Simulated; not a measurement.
Values are calculated unless marked as measured or tabulated.
These are the eigenvalues of the occupied orbitals of an atom or ion with whole-number occupations (hartree). Code: a radial shooting solver on a logarithmic mesh with Libxc functionals. Model: non-relativistic Kohn-Sham, LB94 model potential, spin-polarised, spherical densities, point nucleus.

orbital  eigenvalue
1s down   -4493.396
1s up     -4493.386
2s up     -939.6422
2s down   -939.5785
2p up     -918.2485
2p down   -918.2242
3s up     -364.1481
3s down   -363.9304
3p up     -354.0878
3p down   -353.8530
3d up     -335.9884
3d down   -335.7450

Which element is it, and in what charge state? The configuration may be excited. Open shells, if any, are filled with parallel spins first.

Answer. Z = 99, einsteinium, charge +72: Es72+ in [Ar] 3d9. The list shows which subshells hold electrons but not how many an open one holds; the 1s level, -4493.4 hartree, gives Z - s = 94.8 by -(Z - s)^2/2, which with screening narrows Z to a few neighbours, and the depths of the outer levels then fix element, charge and occupations together.

The run behind this took 0.15 s of wall time on one thread (processor not recorded).
